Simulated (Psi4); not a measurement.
Cl6Ga2, singlet, at a GFN2-xTB geometry (such geometries of metal compounds can be far from the true shape).

The Psi4 input:
```
memory 2 GB

molecule {
0 1
Ga    1.62364379    0.00011826    0.00217099
Ga   -1.62364379   -0.00011826   -0.00217099
Cl   -0.00012367    1.64164477    0.00306662
Cl    2.57654889   -0.00326780    1.85325519
Cl    2.58149517    0.00364351   -1.84635832
Cl    0.00012367   -1.64164477   -0.00306662
Cl   -2.58149517   -0.00364351    1.84635832
Cl   -2.57654889    0.00326780   -1.85325519
}

set {
  basis sto-3g
}

energy('blyp')
print_variables()
```

Q: What does this run give for the number of basis functions, nuclear repulsion energy, dipole moment, total energy?

A: 
```
Property                             Value
-------------------------  ---------------
number of basis functions               90
nuclear repulsion energy      1997.5902 Eh
dipole moment                       0.00 D
total energy               -177839.8183 eV
```
